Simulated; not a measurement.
Isolated molecules relaxed with PBE0-D4/def2-TZVP; ΔE leaves out vibrations. CCSD(T)/CBS is the MP2 limit (def2-TZVPP, def2-QZVPP) plus CCSD(T) − MP2 in def2-TZVPP, frozen cores. Functionals use def2-TZVPP. B3LYP here is the variant with VWN-RPA as its local correlation; programs differ in this. Each species was taken in one conformer, which may not be the lowest.

Reaction (isomerisation): `BCCBC` → `BCB(C)C`

`BCCBC`:

Z-matrix (Å, degrees):
```
C
C 1 1.552
B 1 1.545 2 99.1
H 1 1.092 2 109.1 3 120.7
H 1 1.092 2 109.1 3 -120.7
B 2 1.566 1 117.7 3 178.5
H 2 1.102 1 111.3 3 -58.8
H 2 1.102 1 111.5 3 55.6
H 3 1.200 1 120.6 2 -86.6
H 3 1.200 1 120.6 2 85.8
C 6 1.553 2 125.1 1 -1.4
H 6 1.204 2 116.1 1 -179.1
H 11 1.091 6 115.5 2 15.7
H 11 1.093 6 112.8 2 143.2
H 11 1.102 6 105.9 2 -102.7
```

`BCB(C)C`:

Z-matrix (Å, degrees):
```
C
B 1 1.585
B 1 1.542 2 105.8
H 1 1.092 2 110.9 3 123.3
H 1 1.097 2 105.2 3 -115.4
C 2 1.565 1 120.5 3 71.9
C 2 1.566 1 119.2 3 -107.7
H 3 1.199 1 120.5 2 -77.9
H 3 1.199 1 121.2 2 98.8
H 6 1.092 2 115.4 1 14.1
H 6 1.094 2 112.1 1 140.2
H 6 1.100 2 107.1 1 -105.0
H 7 1.100 2 106.7 1 -81.0
H 7 1.094 2 113.3 1 34.8
H 7 1.093 2 114.5 1 161.4
```

```
             level  ΔE (kcal/mol)  difference from CCSD(T)/CBS
            PBE-D4          -20.1                         -0.9
         r2SCAN-D4          -20.5                         -1.3
           PBE0-D4          -19.9                         -0.7
          B3LYP-D4          -19.7                         -0.5
           ωB97X-V          -19.1                          0.1
           ωB97M-V          -19.8                         -0.6
            B2PLYP          -19.4                         -0.2
               PBE          -19.8                         -0.6
            r2SCAN          -20.4                         -1.2
              PBE0          -19.7                         -0.5
             B3LYP          -19.3                         -0.1
     HF/def2-TZVPP          -17.9                          1.3
    MP2/def2-TZVPP          -19.6                         -0.4
SCS-MP2/def2-TZVPP          -18.8                          0.4
   CCSD/def2-TZVPP          -19.1                          0.1
CCSD(T)/def2-TZVPP          -19.3                         -0.1
     HF/def2-QZVPP          -17.9                          1.3
    MP2/def2-QZVPP          -19.6                         -0.4
SCS-MP2/def2-QZVPP          -18.8                          0.4
      HF/CBS(def2)          -17.9                          1.3
     MP2/CBS(def2)          -19.6                         -0.4
    CCSD/CBS(def2)          -19.0                          0.2
       CCSD(T)/CBS          -19.2                            0
```

Largest T1 diagnostic among the species: 0.011.

In def2-TZVPP, CCSD(T) changes the Hartree–Fock value by −1.4 kcal/mol (the triples alone add −0.2 kcal/mol) and MP2 changes it by −1.7 kcal/mol.

CCSD(T)/CBS has its own doubt, a few kJ/mol and more with outer-core shells, so smaller differences from it don't rank the levels.

Wall times of runs on species here (15 atoms): PBE-D4/def2-TZVPP single point (2 runs), 3 to 3.1 s each; r2SCAN-D4/def2-TZVPP single point (2 runs), 5.5 s each; wB97X-V/def2-TZVPP single point (2 runs), 9 s each; wB97M-V/def2-TZVPP single point (2 runs), 13 to 14 s each; PBE0-D4/def2-TZVP relaxation (2 runs), 1.7 to 1.8 min each; CCSD(T)/def2-TZVPP single point (2 runs), 14 to 15 min each. They ran on 4 threads of Arm Neoverse V1. The hosts were shared, so the times are rough. The program was a development build.
